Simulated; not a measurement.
## Abstraction of Cl: Ga(CH3)Cl2 + CH2Br → Ga(CH3)Cl + CH2BrCl

Species: Ga(CH3)Cl2, singlet; CH2Br `[CH2]Br`, doublet; Ga(CH3)Cl, doublet; CH2BrCl `ClCBr`, singlet. A radical takes Cl: the energy is the difference in strength between the Ga–Cl bond broken and the C–Cl bond made.

Shapes, held fixed at every level: PBE0-D4/def2-TZVP. Programs: an electronic-structure code. Electronic energies: no zero-point or thermal term.

Question: Estimate ΔE of this reaction.

Answer: The highest level, CCSD(T)/def2-TZVPP, gives ΔE = +104.4 kJ/mol; the levels span +92.4 to +147.4. The column of differences is taken from that level and isn't an error. No measured value is set beside it here. Open shells run unrestricted. Relativity is left out for Br, Ga. Outer-core shells of Br, Ga are correlated, in sets that cover them unevenly.

```tsv
level	kind	ΔE (kJ/mol)	less CCSD(T)/def2-TZVPP
HF/def2-SVP	Hartree–Fock	+147.4	+43.0
HF/def2-TZVPP	Hartree–Fock	+133.0	+28.6
r2SCAN-D4/def2-TZVPP	meta-GGA	+105.4	+1.0
BHLYP-D4/def2-TZVPP	global hybrid	+109.4	+5.0
wB97M-V/def2-TZVPP	range-separated hybrid	+92.4	-12.0
wB97X-V/def2-TZVPP	range-separated hybrid	+101.8	-2.6
CCSD/def2-SVP	coupled cluster or CI	+119.6	+15.2
CCSD(T)/def2-TZVPP	coupled cluster or CI	+104.4	0.0
```

Run times: 27 timed runs behind this (inputs of 4 to 7 atoms) took 0.6 s to 1.8 min of wall time each (median 6 s), on 2 to 4 threads of Arm Neoverse V1 or Arm Neoverse V2 (where recorded). Some hosts were shared, and the program was a development build.
